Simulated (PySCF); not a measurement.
A survey of ¹⁵N NMR shifts

- GFN2-xTB geometry
- σ from GIAO-PBE0/pcSseg-1
- code: PySCF 2.14.0 with density-fitted response routines
- relativity neglected, no solvent, a single conformation, fast rotation and ring inversion assumed for equivalent nuclei

Shieldings were converted by a linear fit to measured shifts: ¹⁵N (scatter 6.3 ppm rms vs CH3NO2, solution or neat liquid). A few per cent of atoms miss by over 2 rms, more outside the fitted compound classes.

(1) Give the ¹⁵N shifts of `C[SiH2][Si@](N)(O)N([SiH3])[SiH3]`, `N#CCC[C@@H]1OCC(=O)[SiH2]1`, `Cc1cccc2c([SiH3])nnn12`.

(2) Match the shifts -99.5, -125.3, -313.2, -357.7 ppm to `C[C@@H]1C=CC[C@@H]1CN`, `CS(=O)(=O)C[C@H](F)C#N`, `CCOc1oc(Cl)nc1F`, `CCCNc1cscc1S`.

Answers

(1) 
```json
{"compound": "[CH3:1][SiH2:2][Si@:3]([NH2:4])([OH:5])[N:6]([SiH3:7])[SiH3:8]", "environment": "N4: nitrogen bonded to Si, 2 H", "δ (ppm)": "-355.2"}
{"compound": "[CH3:1][SiH2:2][Si@:3]([NH2:4])([OH:5])[N:6]([SiH3:7])[SiH3:8]", "environment": "N6: nitrogen bonded to 3 Si", "δ (ppm)": "-378.9"}
{"compound": "N#CCC[C@@H]1OCC(=O)[SiH2]1", "environment": "nitrile nitrogen", "δ (ppm)": "-118.6"}
{"compound": "[CH3:1][c:2]1[cH:3][cH:4][cH:5][c:6]2[c:7]([SiH3:8])[n:9][n:10][n:11]12", "environment": "N9: pyridine-type nitrogen of an azole", "δ (ppm)": "-15.7"}
{"compound": "[CH3:1][c:2]1[cH:3][cH:4][cH:5][c:6]2[c:7]([SiH3:8])[n:9][n:10][n:11]12", "environment": "N10: pyridine-type nitrogen of an azole", "δ (ppm)": "-51.5"}
{"compound": "[CH3:1][c:2]1[cH:3][cH:4][cH:5][c:6]2[c:7]([SiH3:8])[n:9][n:10][n:11]12", "environment": "N11: pyrrole-type ring nitrogen", "δ (ppm)": "-128.3"}
```

(2) -99.5: CS(=O)(=O)C[C@H](F)C#N (nitrile nitrogen); -125.3: CCOc1oc(Cl)nc1F (pyridine-type nitrogen of an azole); -313.2: CCCNc1cscc1S (aniline-type nitrogen); -357.7: C[C@@H]1C=CC[C@@H]1CN (amine nitrogen).

Run times: 7 timed runs behind this (PBE0/pcSseg-1 NMR shielding; inputs of 15 to 22 atoms) needed 33 s to 1.7 min of wall time each (median 56 s), on one thread of various Arm Neoverse and Intel Xeon processors (where recorded). Some hosts were shared with other jobs.
